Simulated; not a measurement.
Np+, configuration [Rn] 5f4 6d1 7s1.

Calculated with a radial shooting solver on a logarithmic mesh with Libxc functionals: Dirac Kohn-Sham, BLYP, spin-unpolarised, spherical densities, point nucleus; open shells fill j = l - 1/2 first.

Energy parts (hartree):
total: -28880.5894
kinetic: 35667.1633
electron-nucleus: -74787.0159
Hartree: 10728.8596
exchange-correlation: -489.5964

Orbitals (lengths in bohr, moments of r in powers of bohr; <r^-3> diverges for s and p1/2):
orbital	occ.	eigenvalue (hartree)	<r^-3>
1s1/2	2	-4371.483	-
2s1/2	2	-819.9242	-
2p1/2	2	-790.6880	-
2p3/2	4	-642.1050	36760
3s1/2	2	-207.8600	-
3p1/2	2	-194.6187	-
3p3/2	4	-160.2838	9159
3d3/2	4	-139.4949	1632
3d5/2	6	-132.5755	1248
4s1/2	2	-53.47050	-
4p1/2	2	-47.49553	-
4p3/2	4	-38.49416	2430
4d3/2	4	-29.03313	407.0
4d5/2	6	-27.38466	302.7
4f5/2	6	-14.94371	75.20
4f7/2	8	-14.51013	70.27
5s1/2	2	-12.11807	-
5p1/2	2	-9.78224	-
5p3/2	4	-7.62146	580.9
5d3/2	4	-4.21399	80.70
5d5/2	6	-3.89307	59.14
5f5/2	4	-0.37564	6.476
5f7/2	0	-0.34050	5.847
6s1/2	2	-2.03347	-
6p1/2	2	-1.35636	-
6p3/2	4	-1.00469	89.94
6d3/2	1	-0.29537	5.710
6d5/2	0	-0.27349	3.944
7s1/2	1	-0.34388	-
7p1/2	0	-0.22270	-
7p3/2	0	-0.18721	9.443

The highest occupied level is 6d3/2 at -8.037 eV. The configuration is held as typed, so some empty levels lie below it. For comparison, the ionisation energy in NIST's Atomic Spectra Database is 11.5 eV (semi-empirical). In exact Kohn-Sham theory the highest level is minus the ionisation energy, but local and semilocal functionals leave it too shallow, through self-interaction and a potential that decays too fast; potentials with the right tail come closer. Summed over all electrons, <r^2> = 78.73 bohr^2, which gives a Langevin (diamagnetic) susceptibility term of -62.4 x 10^-6 cm^3/mol.

Beside tabulated values, note that spin-unpolarised runs miss the spin-polarisation part of the exchange energy of open shells.

Timing: the calculation behind this took 0.33 s of wall time on one thread (processor not recorded).
